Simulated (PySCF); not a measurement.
# Spin-rotation constants: SMILES B(CB)(C)CC#CC#C, C$_{7}$H$_{10}$B$_{2}$

Geometry:
| atom | x (Å) | y (Å) | z (Å) |
| --- | --- | --- | --- |
| B1 | -2.446 | 1.568 | -1.520 |
| C2 | -2.313 | 0.940 | -0.092 |
| B3 | -0.929 | 0.172 | -0.066 |
| C4 | -0.784 | -1.293 | -0.615 |
| C5 | 0.343 | 0.943 | 0.502 |
| C6 | 1.551 | 0.162 | 0.603 |
| C7 | 2.546 | -0.516 | 0.695 |
| C8 | 3.678 | -1.259 | 0.814 |
| C9 | 4.683 | -1.913 | 0.929 |
| H10 | -2.082 | 2.663 | -1.717 |
| H11 | -2.875 | 0.938 | -2.406 |
| H12 | -2.345 | 1.705 | 0.682 |
| H13 | -3.116 | 0.224 | 0.082 |
| H14 | -1.691 | -1.704 | -1.051 |
| H15 | 0.003 | -1.344 | -1.369 |
| H16 | -0.461 | -1.968 | 0.179 |
| H17 | 0.132 | 1.372 | 1.488 |
| H18 | 0.537 | 1.800 | -0.156 |
| H19 | 5.557 | -2.481 | 1.027 |

Computed, not measured: PySCF, GIAO BHandHLYP/pcSseg-1 magnetisability, rotational g tensor and spin-rotation constants, non-relativistic, gas phase. Geometry: GFN2-xTB.

Give the nuclear spin-rotation constants along the inertial axes (H = +C I·J) beside the isotropic shieldings.

Rotational constants 5.0290, 0.5875, 0.5530 GHz. A star marks the isotopologue with that one atom substituted, in its own axes.
```csv
atom,isotope,Caa (kHz),Cbb (kHz),Ccc (kHz),mean (kHz),σ (ppm)
B1,11B,1.017,0.293,0.219,0.510,15.8
B3,11B,2.423,0.267,0.088,0.926,16.1
H10,1H,-0.469,0.041,-0.026,-0.152,24.3
H11,1H,-0.353,0.034,-0.031,-0.117,24.2
H12,1H,-0.523,0.004,-0.041,-0.187,29.0
H13,1H,-0.373,-0.021,-0.034,-0.142,28.8
H14,1H,-0.257,-0.015,-0.065,-0.112,30.5
H15,1H,-0.423,-0.059,-0.013,-0.165,30.9
H16,1H,-0.299,-0.054,-0.029,-0.127,30.6
H17,1H,-0.602,-0.025,-0.014,-0.214,29.3
H18,1H,-0.561,-0.033,-0.016,-0.204,29.8
H19,1H,-0.009,-0.064,-0.064,-0.045,30.6
C2,13C*,0.755,0.178,0.077,0.337,132.3
C4,13C*,0.832,0.080,0.066,0.326,169.8
C5,13C*,0.707,0.096,0.077,0.293,164.7
C6,13C*,0.050,0.197,0.210,0.152,104.1
C7,13C*,0.321,0.178,0.175,0.225,112.7
C8,13C*,0.088,0.187,0.189,0.154,112.6
C9,13C*,0.197,0.178,0.175,0.183,115.7
```
For the geometry as given, no vibrational averaging.

Timing: the PySCF run behind this (19 atoms in its input) took 78 s of wall time on one thread of Arm Neoverse N1, with a peak memory of 0.99 GiB. The host was shared with other jobs, which can slow a run.
